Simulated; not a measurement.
Geometry optimisation, RKS B3LYP-D4/def2-SVP.

Input:

```yaml
crystal:
  periodic: [false, false, false]
  atoms:
    - { symbol: C, position_ang: [1.3873, -1.5679, -0.7035] }
    - { symbol: C, position_ang: [0.5265, -0.462, -0.7948] }
    - { symbol: F, position_ang: [-0.0924, -0.2137, -2.0025] }
    - { symbol: C, position_ang: [0.3463, 0.5237, 0.3297] }
    - { symbol: O, position_ang: [0.7008, 1.8093, -0.1287] }
    - { symbol: Si, position_ang: [-1.5159, 0.4201, 0.9766] }
    - { symbol: H, position_ang: [1.8976, -1.7708, 0.1999] }
    - { symbol: H, position_ang: [1.5254, -2.1424, -1.588] }
    - { symbol: H, position_ang: [0.9195, 0.2849, 1.2285] }
    - { symbol: H, position_ang: [-0.14953, -0.48678, 0.05988] }
    - { symbol: H, position_ang: [-2.4911, 0.8013, -0.0626] }
    - { symbol: H, position_ang: [-1.8098, -0.9753, 1.4333] }
    - { symbol: H, position_ang: [-1.7595, 1.3314, 2.1305] }
basis:
  gaussian: { orbitals: def2-SVP }
hamiltonian:
  xc: b3lyp
  dispersion: d4
relax:
  f_tol: 0.02
  max_steps: 50
output:
  orbitals: {}
```

Launched with:

```bash
$ dft run input.yaml --threads 2 --pin off --max-ram 3072MiB --backend cpu --events-out ev --progress --plain --runs-dir out
```

Where does it end, and by what steps?

The run ended unconverged. The force dipped under the threshold on the way, but the program's further checks kept it going. After 49 steps the energy has fallen by 5.289 eV; H10 moved furthest, 2.32 Å. The start is strongly strained (largest force component 8 eV/Å), so its close contacts needn't be bonds. Parted: C2–C4 (1.51 → 3.74 Å), C4–H10 (1.16 → 4.36 Å).

| step | energy less start (eV) | largest force component (eV/Å) | accepted |
| --- | --- | --- | --- |
| 0 | 0.0000 | 8.376 | yes |
| 2 | -1.9004 | 1.095 | yes |
| 4 | -2.2533 | 1.448 | yes |
| 6 | -3.8023 | 2.689 | yes |
| 8 | -4.9458 | 1.170 | yes |
| 10 | -5.1439 | 0.321 | yes |
| 12 | -5.1581 | 0.066 | yes |
| 14 | -5.1752 | 0.168 | yes |
| 16 | -5.1853 | 0.101 | yes |
| 18 | -5.2034 | 0.243 | yes |
| 20 | -5.2156 | 0.549 | yes |
| 22 | -5.2497 | 0.260 | yes |
| 24 | -5.2652 | 0.209 | yes |
| 26 | -5.2700 | 0.076 | yes |
| 28 | -5.2704 | 0.077 | yes |
| 30 | -5.2712 | 0.124 | yes |
| 32 | -5.2722 | 0.016 | yes |
| 34 | -5.2537 | 0.515 | no |
| 36 | -5.2747 | 0.130 | yes |
| 38 | -5.2763 | 0.093 | yes |
| 40 | -5.2791 | 0.166 | yes |
| 42 | -5.2826 | 0.198 | yes |
| 44 | -5.2833 | 0.165 | yes |
| 46 | -5.2873 | 0.059 | yes |
| 48 | -5.2887 | 0.066 | yes |
| 49 | -5.2890 | 0.094 | yes |

```xyz
13
Properties=species:S:1:pos:R:3
C 1.160 -1.243 -0.873
C -0.034 -1.576 -1.359
F -0.671 -0.836 -2.270
C 0.603 1.016 1.265
O 1.125 1.993 0.782
Si -1.298 0.699 1.053
H 1.638 -1.890 -0.135
H 1.680 -0.342 -1.208
H 1.221 0.282 1.861
H -0.610 -2.463 -1.069
H -1.656 0.860 -0.380
H -1.658 -0.666 1.538
H -2.014 1.719 1.874
```

The run took 72 s on 2 threads of AMD EPYC 9R45 96-Core Processor (Zen 5) (shared host), peak memory 0.32 GiB.
